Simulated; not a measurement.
All-electron atom: the hassium ion Hs+ in [Rn] 5f14 6d5 7s2. Method: scalar-relativistic Kohn-Sham, r2SCAN, spin-polarised, spherical densities, finite nucleus; open shells are filled with parallel spins first (spin-orbit coupling, left out, can overturn this in heavy ions); meta-GGA in the generalised Kohn-Sham scheme; Fermi nuclear charge, rms radius 5.97 fm (estimated from 0.836 A^(1/3) + 0.57 fm); hard spherical wall at 3 bohr; computed with a radial shooting solver on a logarithmic mesh with Libxc functionals.

Unscreened Slater integrals over Kohn-Sham orbitals (hartree). They are taken over the spin-up orbitals. Empty in this configuration: 7p.

F0(7s,7s): 0.48442
F0(7s,6d): 0.51042
G2(7s,6d): 0.18881
F0(7s,5f): 0.59573
G3(7s,5f): 0.047956
F0(7s,6p): 0.54412
G1(7s,6p): 0.093705
F0(7s,7p): 0.47872
G1(7s,7p): 0.27425
F0(6d,6d): 0.55333
F2(6d,6d): 0.31619
F4(6d,6d): 0.21956
F0(6d,5f): 0.66252
F2(6d,5f): 0.21507
F4(6d,5f): 0.11085
G1(6d,5f): 0.085869
G3(6d,5f): 0.074294
G5(6d,5f): 0.059005
F0(6d,6p): 0.60377
F2(6d,6p): 0.31673
G1(6d,6p): 0.36454
G3(6d,6p): 0.23338
F0(6d,7p): 0.50412
F2(6d,7p): 0.25120
G1(6d,7p): 0.10618
G3(6d,7p): 0.10594
F0(5f,5f): 1.1160
F2(5f,5f): 0.56300
F4(5f,5f): 0.37268
F6(5f,5f): 0.27585
F0(5f,6p): 0.80361
F2(5f,6p): 0.32704
G2(5f,6p): 0.17190
G4(5f,6p): 0.13323
F0(5f,7p): 0.60565
F2(5f,7p): 0.18461
G2(5f,7p): 0.058485
G4(5f,7p): 0.054817
F0(6p,6p): 0.68894
F2(6p,6p): 0.37951
F0(6p,7p): 0.54302
F2(6p,7p): 0.23493
G0(6p,7p): 0.052211
G2(6p,7p): 0.081152
F0(7p,7p): 0.47658
F2(7p,7p): 0.25421

Derived for the open shells (J is the average intra-shell exchange parameter used in DFT+U). 6d: Racah B = F2/49 - 5 F4/441 = 0.003963 hartree, C = 35 F4/441 = 0.01743 hartree, C/B = 4.40, F4/F2 = 0.694, J = (F2 + F4)/14 = 0.03827 hartree.

The run behind this took 0.35 s of wall time on one thread (processor not recorded).
